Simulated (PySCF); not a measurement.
[PySCF 2.14.0 with density-fitted response routines: coordinates at the GFN2-xTB level; GIAO PBE0/pcSseg-1 shieldings; equivalent nuclei averaged; single conformer; no solvent model; non-relativistic Hamiltonian]

Scale: ¹H, ¹³C vs TMS (reference shieldings calculated alike). Shifts are as computed. Against solution values, carbons near 30 ppm lie about +3 ppm off and those near 130 ppm about +5 ppm; carbons on Cl a further +6 ppm. Of 1211 compounds with measured shifts, 218 miss one by over three times the rms of a fit or turn the order of signals round; such compounds aren't used in these exercises. Carbons bonded to Cl come out too deshielded.

(1) Order these molecules by the shift of their most shielded carbon-bound hydrogen, lowest δ first.
A. [SiH3]c1cc(C2CCC2)co1
B. CC(C)[C@@H]1O[C@@H]1OC(F)F
C. O=[N+]([O-])c1ccc(Cl)cc1
D. C[SiH2]c1ccc(C2CC2)o1

(2) Order these molecules by the shift of their most deshielded carbon, lowest δ first.
A. C[SiH2]c1ccc(C2CC2)o1
B. CCCC#P
C. [SiH3]c1cc(C2CCC2)co1
D. CC(C)[C@@H]1O[C@@H]1OC(F)F

(3) How many ¹³C and ¹H signals does each give (equivalence by symmetry and fast rotation, but not about amide C–N or C=N bonds)? `CC(C)[C@@H]1O[C@@H]1OC(F)F`, `C[SiH2]c1ccc(C2CC2)o1`, `[SiH3]c1cc(C2CCC2)co1`, `O=[N+]([O-])c1ccc(Cl)cc1`, `CCCC#P`

## Answers

(1) D (0.34 ppm, hydrogen on a methyl carbon bonded to Si), B (1.05 ppm, hydrogen on a methyl carbon), A (2.02 ppm, hydrogen on an sp3 CH2 in a ring), C (7.75 ppm, hydrogen on an aromatic CH).

(2) D (124.4 ppm, sp3 CH bonded to 2 F and O), C (154.4 ppm, substituted aromatic carbon next to the ring oxygen), A (168.8 ppm, substituted aromatic carbon next to the ring oxygen), B (190.4 ppm, carbon bonded to C, P).

(3) CC(C)[C@@H]1O[C@@H]1OC(F)F: 6 C, 6 H; C[SiH2]c1ccc(C2CC2)o1: 7 C, 7 H; [SiH3]c1cc(C2CCC2)co1: 7 C, 8 H; O=[N+]([O-])c1ccc(Cl)cc1: 4 C, 2 H; CCCC#P: 4 C, 3 H.

Run times: 5 timed runs behind this (PBE0/pcSseg-1 NMR shielding; inputs of 12 to 22 atoms) took 10 s to 1.9 min of wall time each (median 54 s), on one thread of various Arm Neoverse and Intel Xeon processors (where recorded). Some hosts were shared with other jobs, which can slow a run.
